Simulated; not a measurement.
Values are calculated unless marked as measured or tabulated.
Species: Th I. Configuration: [Rn] 6d2 7s2 (the NIST ground configuration). Level of theory: scalar-relativistic Kohn-Sham, PBE, spin-polarised, spherical densities, finite nucleus; open shells are filled with parallel spins first (spin-orbit coupling, left out, can overturn this in heavy ions); Fermi nuclear charge, rms radius 5.7848 fm (a radial shooting solver on a logarithmic mesh with Libxc functionals).

Radial electron density D(r) = 4 pi r^2 rho(r):

| r (bohr) | D(r) (e/bohr) | spin D(r) |
|---|---|---|
| 0.002478 | 59.11 | -0.0000206 |
| 0.002932 | 70.10 | -0.0000266 |
| 0.003468 | 81.87 | -0.0000349 |
| 0.004102 | 93.93 | -0.0000469 |
| 0.004814 | 105.0 | -0.0000635 |
| 0.005695 | 115.4 | -0.0000898 |
| 0.006736 | 123.4 | -0.000130 |
| 0.007905 | 128.0 | -0.000187 |
| 0.009352 | 129.0 | -0.000275 |
| 0.01106 | 126.2 | -0.000402 |
| 0.01309 | 121.0 | -0.000569 |
| 0.01536 | 115.9 | -0.000756 |
| 0.01817 | 113.7 | -0.000936 |
| 0.02149 | 117.9 | -0.000985 |
| 0.02522 | 129.3 | -0.000705 |
| 0.02983 | 147.2 | 0.000284 |
| 0.03529 | 165.1 | 0.00249 |
| 0.04174 | 175.2 | 0.00644 |
| 0.04899 | 172.4 | 0.0121 |
| 0.05795 | 158.2 | 0.0195 |
| 0.06855 | 142.8 | 0.0269 |
| 0.08044 | 139.2 | 0.0310 |
| 0.09516 | 150.7 | 0.0290 |
| 0.1126 | 165.8 | 0.0193 |
| 0.1332 | 164.6 | 0.00604 |
| 0.1563 | 142.0 | -0.00103 |
| 0.1848 | 112.2 | 0.00725 |
| 0.2187 | 100.9 | 0.0315 |
| 0.2566 | 110.6 | 0.0539 |
| 0.3035 | 119.7 | 0.0536 |
| 0.3591 | 106.6 | 0.0243 |
| 0.4248 | 76.51 | -0.00168 |
| 0.4985 | 51.68 | 0.0178 |
| 0.5897 | 39.94 | 0.0894 |
| 0.6975 | 36.04 | 0.153 |
| 0.8186 | 30.58 | 0.137 |
| 0.9683 | 21.96 | 0.0426 |
| 1.145 | 14.62 | -0.0249 |
| 1.355 | 10.55 | 0.0558 |
| 1.59 | 8.414 | 0.290 |
| 1.881 | 6.371 | 0.592 |
| 2.225 | 4.327 | 0.791 |
| 2.611 | 2.827 | 0.810 |
| 3.089 | 1.865 | 0.682 |
| 3.654 | 1.292 | 0.481 |
| 4.322 | 0.8554 | 0.280 |
| 5.072 | 0.5027 | 0.136 |
| 6 | 0.2355 | 0.0497 |
| 7.098 | 0.08786 | 0.0134 |
| 8.329 | 0.02697 | 0.00263 |
| 9.853 | 0.005762 | 0.000232 |
| 11.66 | 0.0008634 | -0.0000124 |

D(r) has 4 maxima, at r = 0.00898, 0.0438, 0.122, 0.304 bohr, and minima at 0.0179, 0.0773, 0.215 bohr, inside which lie 1.85, 10.88, 30.00 electrons.

Run time: the run behind this took 0.45 s of wall time on one thread (processor not recorded).
